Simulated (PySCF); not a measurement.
PySCF input (HF/def2-TZVPD):

```python
from pyscf import gto, scf, dft

mol = gto.M(
    atom='''
    N    -0.00000000   -0.00000000   -1.00555951
    P     0.00000000    0.00000000    0.46926111
    ''',
    basis='def2-tzvpd',
    charge=1,
    spin=1,
    symmetry='C2v',
    verbose=4,
)

mf = scf.UHF(mol).density_fit(auxbasis='def2-universal-jkfit')
mf.conv_tol = 1e-9
mf.max_cycle = 100
mf.max_memory = 1500
mf.kernel()
if not mf.converged:
    mf = mf.newton()
    mf.kernel(mf.make_rdm1())
mf.analyze()
```

Output from the last SCF cycle on, cut after the first 22 beta orbitals:

```
Extra cycle  E= -394.803729135702  delta_E= -5.12e-13  |g|= 3.36e-07  |ddm|= 7.49e-07
converged SCF energy = -394.803729135702  <S^2> = 1.3989168  2S+1 = 2.5682031
**** SCF Summaries ****
Total Energy =                        -394.803729135702213
Nuclear Repulsion Energy =              37.674823902719780
One-electron Energy =                 -612.866438841275567
Two-electron Energy =                  180.387885802853560
Two-electron Coulomb Energy =          209.384078646071686
DFT Exchange-Correlation Energy =      -28.996192843218125
HOMO-LUMO gap [eV] =                    12.110812504186747
Wave-function symmetry = A1
alpha occupancy for each irrep:     A1   A2   B1   B2
                                     7    0    2    2
beta  occupancy for each irrep:     A1   A2   B1   B2
                                     6    0    2    2
**** MO energy ****
alpha MO #1 (A1 #1), energy= -80.3351586124639 occ= 1
alpha MO #2 (A1 #2), energy= -16.0147972758442 occ= 1
alpha MO #3 (A1 #3), energy= -7.87478240483356 occ= 1
alpha MO #4 (A1 #4), energy= -5.77436948583982 occ= 1
alpha MO #5 (B1 #1), energy= -5.75666929976917 occ= 1
alpha MO #6 (B2 #1), energy= -5.75666929976917 occ= 1
alpha MO #7 (A1 #5), energy= -1.57746968564196 occ= 1
alpha MO #8 (A1 #6), energy= -1.08290904841984 occ= 1
alpha MO #9 (B1 #2), energy= -0.894321318235568 occ= 1
alpha MO #10 (B2 #2), energy= -0.89432131823557 occ= 1
alpha MO #11 (A1 #7), energy= -0.840943292811758 occ= 1
alpha MO #12 (B1 #3), energy= -0.225497978062189 occ= 0
alpha MO #13 (B2 #3), energy= -0.225497978062186 occ= 0
alpha MO #14 (A1 #8), energy= -0.0955023291950359 occ= 0
alpha MO #15 (A1 #9), energy= -0.0726090642077492 occ= 0
alpha MO #16 (A1 #10), energy= -0.002802755177247 occ= 0
alpha MO #17 (A1 #11), energy= 0.00472139313274315 occ= 0
alpha MO #18 (A2 #1), energy= 0.00472139313272293 occ= 0
alpha MO #19 (B1 #4), energy= 0.0382347749451126 occ= 0
alpha MO #20 (B2 #4), energy= 0.0382347749451091 occ= 0
alpha MO #21 (B1 #5), energy= 0.0913536862044264 occ= 0
alpha MO #22 (B2 #5), energy= 0.0913536862044264 occ= 0
alpha MO #23 (A1 #12), energy= 0.117384152735248 occ= 0
alpha MO #24 (A1 #13), energy= 0.160322659944192 occ= 0
alpha MO #25 (A1 #14), energy= 0.236420176855319 occ= 0
alpha MO #26 (A2 #2), energy= 0.236420176855361 occ= 0
alpha MO #27 (B1 #6), energy= 0.242983427891405 occ= 0
alpha MO #28 (B2 #6), energy= 0.242983427891407 occ= 0
alpha MO #29 (A1 #15), energy= 0.296779908451036 occ= 0
alpha MO #30 (A1 #16), energy= 0.345062563317185 occ= 0
alpha MO #31 (A2 #3), energy= 0.345062563317161 occ= 0
alpha MO #32 (A1 #17), energy= 0.41700428974238 occ= 0
alpha MO #33 (B1 #7), energy= 0.419049644725101 occ= 0
alpha MO #34 (B2 #7), energy= 0.419049644725104 occ= 0
alpha MO #35 (B1 #8), energy= 0.528649487924839 occ= 0
alpha MO #36 (B2 #8), energy= 0.528649487924826 occ= 0
alpha MO #37 (A1 #18), energy= 0.576623395218448 occ= 0
alpha MO #38 (A1 #19), energy= 0.630549836652605 occ= 0
alpha MO #39 (A1 #20), energy= 0.707285265227867 occ= 0
alpha MO #40 (B1 #9), energy= 1.10125535723563 occ= 0
alpha MO #41 (B2 #9), energy= 1.10125535723563 occ= 0
alpha MO #42 (A1 #21), energy= 1.11607834304866 occ= 0
alpha MO #43 (A2 #4), energy= 1.11607834304866 occ= 0
alpha MO #44 (A1 #22), energy= 1.26306474457818 occ= 0
alpha MO #45 (B1 #10), energy= 1.28501126295555 occ= 0
alpha MO #46 (B2 #10), energy= 1.28501126295555 occ= 0
alpha MO #47 (A1 #23), energy= 1.3137165555552 occ= 0
alpha MO #48 (A2 #5), energy= 1.31371655555523 occ= 0
alpha MO #49 (B1 #11), energy= 1.38605023093224 occ= 0
alpha MO #50 (B2 #11), energy= 1.38605023093224 occ= 0
alpha MO #51 (A1 #24), energy= 1.46801655104615 occ= 0
alpha MO #52 (A2 #6), energy= 1.46801655104619 occ= 0
alpha MO #53 (B1 #12), energy= 1.55854087585257 occ= 0
alpha MO #54 (B2 #12), energy= 1.55854087585257 occ= 0
alpha MO #55 (A1 #25), energy= 1.6565268488704 occ= 0
alpha MO #56 (A1 #26), energy= 1.78676437279074 occ= 0
alpha MO #57 (B1 #13), energy= 1.83986049302484 occ= 0
alpha MO #58 (B2 #13), energy= 1.83986049302483 occ= 0
alpha MO #59 (A1 #27), energy= 1.98067688441653 occ= 0
alpha MO #60 (A1 #28), energy= 2.20610094363028 occ= 0
alpha MO #61 (B1 #14), energy= 2.38445042841029 occ= 0
alpha MO #62 (B2 #14), energy= 2.38445042841029 occ= 0
alpha MO #63 (A1 #29), energy= 2.99289662841033 occ= 0
alpha MO #64 (B1 #15), energy= 3.88821699617402 occ= 0
alpha MO #65 (B2 #15), energy= 3.88821699617402 occ= 0
alpha MO #66 (A1 #30), energy= 4.02818542120386 occ= 0
alpha MO #67 (A2 #7), energy= 4.02818542120382 occ= 0
alpha MO #68 (B1 #16), energy= 4.2699748528443 occ= 0
alpha MO #69 (B2 #16), energy= 4.26997485284428 occ= 0
alpha MO #70 (A1 #31), energy= 4.66607096453267 occ= 0
alpha MO #71 (A2 #8), energy= 4.66607096453269 occ= 0
alpha MO #72 (A1 #32), energy= 4.66624988794291 occ= 0
alpha MO #73 (B1 #17), energy= 4.86455950259876 occ= 0
alpha MO #74 (B2 #17), energy= 4.86455950259875 occ= 0
alpha MO #75 (A1 #33), energy= 5.30088027261721 occ= 0
alpha MO #76 (B1 #18), energy= 7.56468760178987 occ= 0
alpha MO #77 (B2 #18), energy= 7.56468760178984 occ= 0
alpha MO #78 (A1 #34), energy= 8.18746062445472 occ= 0
alpha MO #79 (A1 #35), energy= 15.3895952984717 occ= 0
alpha MO #80 (A1 #36), energy= 32.6572888113503 occ= 0
beta  MO #1 (A1 #1), energy= -80.3426519864552 occ= 1
beta  MO #2 (A1 #2), energy= -15.9411884572695 occ= 1
beta  MO #3 (A1 #3), energy= -7.88324574064305 occ= 1
beta  MO #4 (B1 #1), energy= -5.77928773910117 occ= 1
beta  MO #5 (B2 #1), energy= -5.77928773910116 occ= 1
beta  MO #6 (A1 #4), energy= -5.76675300718409 occ= 1
beta  MO #7 (A1 #5), energy= -1.40709106988278 occ= 1
beta  MO #8 (A1 #6), energy= -0.901361565364937 occ= 1
beta  MO #9 (B1 #2), energy= -0.743694173745831 occ= 1
beta  MO #10 (B2 #2), energy= -0.743694173745829 occ= 1
beta  MO #11 (A1 #7), energy= -0.298630019524303 occ= 0
beta  MO #12 (B1 #3), energy= -0.20838801884249 occ= 0
beta  MO #13 (B2 #3), energy= -0.208388018842492 occ= 0
beta  MO #14 (A1 #8), energy= -0.0970411726355409 occ= 0
beta  MO #15 (A1 #9), energy= -0.0715063901840327 occ= 0
beta  MO #16 (A1 #10), energy= -0.0187099952124612 occ= 0
beta  MO #17 (A2 #1), energy= -0.0187099952124325 occ= 0
beta  MO #18 (A1 #11), energy= 0.0281731990424774 occ= 0
beta  MO #19 (B1 #4), energy= 0.0524411649098342 occ= 0
beta  MO #20 (B2 #4), energy= 0.0524411649098342 occ= 0
beta  MO #21 (B1 #5), energy= 0.0767902053452039 occ= 0
beta  MO #22 (B2 #5), energy= 0.0767902053452065 occ= 0
```

The determinant is spin-contaminated: <S^2> is 1.40 against 0.75 for a pure state.
